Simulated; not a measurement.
Reactions of C4H5Cl (`C=C=C(C)Cl`).

Computed with an electronic-structure code on PBE0-D4/def2-TZVP structures; ΔE is electronic, products minus reactants. CCSD(T)/CBS adds triple-zeta CCSD(T) − MP2 to the extrapolated MP2 energy (def2 sets, frozen cores). This one scheme is used for every species. DFT in def2-TZVPP. def2 core potentials past Kr. For Br, Ge, I outer-core shells are correlated without core-valence functions, which leaves a few kJ/mol of doubt a bond. Scalar relativity is left out up to krypton. Each species was taken in one conformer, which may not be the lowest.

| reaction | r2SCAN-D4 (kJ/mol) |
| --- | --- |
| `C=C=C(C)Cl` + `C=C(O)Br` → `C=C(Br)OC` + `C=C=CCl` | 57 |
| `C=C=C(C)Cl` + `[CH3][GeH]([SH])[Cl]` → `C[S][GeH]([CH3])[Cl]` + `C=C=CCl` | 38 |
| `C=C=C(C)Cl` + HI → `C=C=C(C)I` + HCl | -17 |
| `C=C=C(C)Cl` + H–F → `C=C=C(F)Cl` + CH₄ | 50 |

(1) Give the CCSD(T)/CBS values in the same order. (Best estimate.)

Largest T1 diagnostic: 0.013, for `C=C=C(F)Cl`.

Answers

(1) The program gave: 59, 36, -25, 73 kJ/mol.

Wall times of runs on species here: PBE0-D4/def2-TZVP vibrational analysis (10 runs), 1.2 s to 3.1 min each. They ran on 2 to 4 threads of various AMD EPYC and Arm Neoverse processors (where recorded), plus one NVIDIA H100 GPU for 2 of the runs. Some shared hosts and GPUs; development build.
